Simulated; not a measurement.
An input meant for [CuBr3(NH3)]- (CuBr3NH3⁻) (charge -1, doublet; atoms displaced at random, 0.08 Å in each coordinate).

```yaml
crystal:
  periodic: [false, false, false]
  atoms:
    - {symbol: Cu, position_ang: [-0.030413, 0.926249, -0.036707]}
    - {symbol: Br, position_ang: [2.352803, 0.856333, 0.750123]}
    - {symbol: Br, position_ang: [0.012227, 3.188520, -0.642441]}
    - {symbol: Br, position_ang: [-2.427196, 0.633449, 0.609346]}
    - {symbol: N, position_ang: [0.014555, -1.128267, -0.346253]}
    - {symbol: H, position_ang: [-0.924037, -1.498915, -0.608452]}
    - {symbol: H, position_ang: [-0.087532, -1.367879, 0.734983]}
    - {symbol: H, position_ang: [0.798565, -1.499272, -0.670842]}
basis:
  gaussian: {orbitals: def2-SVPD}
total_charge: -1
magnetization: {spin_polarized: true, initial_magnetization: 1}
hamiltonian: {xc: {name: HF}}
correlation: {method: mp2, frozen_orbitals: {Cu: 0}}
scf: {omitted_lower_state_checks: [starts]}
output: {forces: true}
```

```sh
$ dft run in.yaml --threads 4 --pin off --events-out ev --progress --plain --max-ram 4787MiB
```

Output, abridged:

```
Functional definition: HF
Error: "frozen_orbitals" has no count for Br
```

**Question.** Something in this input is off. What?

**Answer.** Frozen orbitals are typed for one element alone, and the program wants a count for each (the count typed has to fit that element's core, too). The input was rejected before any iteration.

Timing: the run behind this (8 atoms in its input) lasted 0.05 s of wall time on 4 threads of Arm Neoverse V2. The host was shared with other jobs. The program was a development build.
